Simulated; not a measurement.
Two members of one family (Oligo(phenylene ethynylene), aryl ends), computed with an electronic-structure code in the gas phase. The two geometries come from different levels. Binding counts from free atoms in the multiplicity of their measured ground term, without zero-point energy. Sets without diffuse functions give affinities that are too small. A dash marks a value that wasn't run or was left out as unsound. The structures are stationary points that may keep the symmetry of their start.

First: COc1ccc(-c2ccc(C#Cc3ccc(C#Cc4ccc(C#Cc5ccc(C(F)=C(F)F)cc5)cc4)cc3)cc2)cc1 (singlet, charge 0, PBE-D4/def2-SVP geometry).

Cartesian coordinates in Å:
```
C -0.741 -13.868 7.437
O -0.381 -12.627 8.012
C -0.348 -11.528 7.211
C -0.655 -11.528 5.835
C -0.587 -10.333 5.107
C -0.218 -9.111 5.711
C -0.155 -7.855 4.930
C -0.455 -6.605 5.526
C -0.403 -5.418 4.796
C -0.044 -5.426 3.422
C 0.006 -4.221 2.671
C 0.045 -3.173 2.020
C 0.085 -1.968 1.273
C 0.523 -1.961 -0.080
C 0.559 -0.778 -0.812
C 0.155 0.454 -0.229
C 0.184 1.659 -0.979
C 0.205 2.707 -1.630
C 0.225 3.913 -2.379
C 0.734 3.940 -3.705
C 0.749 5.122 -4.440
C 0.254 6.333 -3.884
C 0.264 7.537 -4.634
C 0.269 8.584 -5.287
C 0.271 9.789 -6.039
C -0.283 10.984 -5.507
C -0.285 12.168 -6.240
C 0.270 12.212 -7.545
C 0.302 13.416 -8.371
F 0.880 13.286 -9.588
C -0.170 14.658 -8.090
F -0.082 15.676 -8.926
F -0.771 14.997 -6.957
C 0.826 11.022 -8.078
C 0.827 9.837 -7.345
C -0.254 6.306 -2.555
C -0.267 5.124 -1.820
C -0.281 0.448 1.124
C -0.313 -0.734 1.858
C 0.260 -6.676 2.820
C 0.205 -7.856 3.561
C 0.085 -9.136 7.095
C 0.026 -10.316 7.833
H -0.698 -14.614 8.253
H -0.038 -14.174 6.630
H -1.774 -13.849 7.021
H -0.963 -12.450 5.323
H -0.859 -10.349 4.041
H -0.765 -6.570 6.581
H -0.652 -4.461 5.276
H 0.836 -2.908 -0.543
H 0.899 -0.786 -1.859
H 1.118 3.009 -4.148
H 1.145 5.130 -5.466
H -0.717 10.966 -4.496
H -0.724 13.069 -5.793
H 1.260 11.040 -9.087
H 1.261 8.924 -7.776
H -0.639 7.237 -2.113
H -0.663 5.116 -0.793
H -0.595 1.394 1.586
H -0.654 -0.727 2.903
H 0.551 -6.702 1.760
H 0.473 -8.806 3.075
H 0.405 -8.209 7.597
H 0.276 -10.335 8.904
```

```
             level  HOMO (eV)  LUMO (eV)  gap (eV)  vertical IE (eV)  vertical EA (eV)  vertical triplet (eV)  binding per atom (eV)
   PBE-D4/def2-SVP      -4.86      -2.95      1.91              6.06              1.77                   1.83                   5.68
r2SCAN-D4/def2-SVP      -5.04      -2.98      2.06                 –                 –                      –                   5.46
  PBE0-D4/def2-SVP      -5.68      -2.43      3.25              6.55              1.60                   2.27                   5.53
```

Second: COc1ccc(-c2ccc(C#Cc3ccc(C#Cc4ccc(C#Cc5ccc(C#Cc6ccc(C(F)=C(F)F)cc6)cc5)cc4)cc3)cc2)cc1 (singlet, charge 0, r2SCAN-D4/def2-SVP geometry).

```xyz
78

C    12.421  -11.717    8.538
O    11.623  -10.740    9.173
C    10.787  -10.001    8.409
C    10.021   -9.035    9.087
C     9.133   -8.227    8.387
C     8.974   -8.347    6.989
C     8.031   -7.485    6.251
C     6.834   -7.034    6.845
C     5.942   -6.221    6.155
C     6.211   -5.822    4.825
C     5.307   -4.990    4.117
C     4.527   -4.268    3.507
C     3.627   -3.430    2.803
C     3.850   -3.106    1.443
C     2.969   -2.284    0.755
C     1.828   -1.747    1.397
C     0.931   -0.903    0.698
C     0.154   -0.170    0.094
C    -0.744    0.677   -0.601
C    -1.785    1.347    0.087
C    -2.663    2.180   -0.591
C    -2.542    2.375   -1.988
C    -3.441    3.223   -2.680
C    -4.220    3.957   -3.278
C    -5.123    4.804   -3.965
C    -6.059    5.595   -3.254
C    -6.942    6.425   -3.926
C    -6.934    6.499   -5.341
C    -7.839    7.345   -6.027
C    -8.624    8.076   -6.621
C    -9.532    8.922   -7.306
C    -9.598    8.928   -8.718
C   -10.491    9.757   -9.385
C   -11.355   10.617   -8.672
C   -12.265   11.458   -9.434
F   -12.210   11.322  -10.774
C   -13.161   12.365   -8.995
F   -13.929   13.065   -9.794
F   -13.372   12.655   -7.728
C   -11.291   10.614   -7.259
C   -10.400    9.784   -6.594
C    -6.000    5.708   -6.053
C    -5.113    4.880   -5.380
C    -1.504    1.702   -2.677
C    -0.623    0.873   -1.998
C     1.605   -2.070    2.757
C     2.483   -2.895    3.444
C     7.408   -6.272    4.223
C     8.294   -7.083    4.923
C     9.749   -9.317    6.331
C    10.644  -10.139    7.019
H    13.098  -11.265    7.790
H    11.803  -12.489    8.045
H    13.020  -12.188    9.328
H    10.154   -8.932   10.166
H     8.570   -7.464    8.932
H     6.586   -7.352    7.861
H     5.016   -5.891    6.632
H     4.729   -3.514    0.938
H     3.150   -2.039   -0.295
H    -1.887    1.203    1.166
H    -3.461    2.695   -0.050
H    -6.075    5.545   -2.162
H    -7.659    7.033   -3.368
H    -8.937    8.269   -9.285
H   -10.529    9.747  -10.475
H   -11.944   11.263   -6.675
H   -10.362    9.791   -5.502
H    -5.985    5.757   -7.144
H    -4.395    4.273   -5.938
H    -1.401    1.846   -3.756
H     0.177    0.360   -2.539
H     0.726   -1.662    3.262
H     2.302   -3.140    4.494
H     7.638   -5.963    3.199
H     9.228   -7.389    4.444
H     9.631   -9.460    5.252
H    11.213  -10.888    6.465
```

Q: What does the change do? Estimate second minus first.

A: 
```json
{"level": "PBE-D4/def2-SVP", "Δ HOMO (eV)": "0.01", "Δ LUMO (eV)": "-0.04", "Δ gap (eV)": "-0.05", "Δ vertical IE (eV)": "-0.13", "Δ vertical EA (eV)": "0.16", "Δ vertical triplet (eV)": "-0.03", "Δ binding per atom (eV)": "0.04"}
{"level": "r2SCAN-D4/def2-SVP", "Δ HOMO (eV)": "0.01", "Δ LUMO (eV)": "-0.04", "Δ gap (eV)": "-0.05", "Δ vertical IE (eV)": "–", "Δ vertical EA (eV)": "–", "Δ vertical triplet (eV)": "–", "Δ binding per atom (eV)": "0.04"}
{"level": "PBE0-D4/def2-SVP", "Δ HOMO (eV)": "0.02", "Δ LUMO (eV)": "-0.04", "Δ gap (eV)": "-0.05", "Δ vertical IE (eV)": "-0.10", "Δ vertical EA (eV)": "0.11", "Δ vertical triplet (eV)": "0.03", "Δ binding per atom (eV)": "0.04"}
```

Wall times: r2SCAN-D4/def2-SVP single point (2 runs, 66 to 78 atoms), 7.5 to 16 s each on one NVIDIA H100 GPU, with 2 to 5 threads; PBE-D4/def2-SVP single point (8 runs, 66 to 78 atoms), 7.5 to 18 s each on one NVIDIA H100 GPU, with 2 to 5 threads; PBE0-D4/def2-SVP single point (8 runs, 66 to 78 atoms), 12 to 32 s each on one NVIDIA H100 GPU, with 2 to 5 threads; r2SCAN-D4/def2-SVP relaxation (78 atoms), 7.6 min on one NVIDIA H100 GPU, with 5 threads; PBE-D4/def2-SVP relaxation (66 atoms), 7.7 min on one NVIDIA H100 GPU, with 2 threads. They ran on one NVIDIA H100 GPU, with 2 to 5 threads of AMD EPYC 7R13. Launch command of the longest: `dft run in.yaml --threads 2 --pin off --events-out ev --progress --plain --max-ram 32768MiB --backend cuda --devices 0, --max-vram 18GiB`. Each time covers all that its run computed. The hosts and some GPUs were shared with other jobs. The program was a development build.
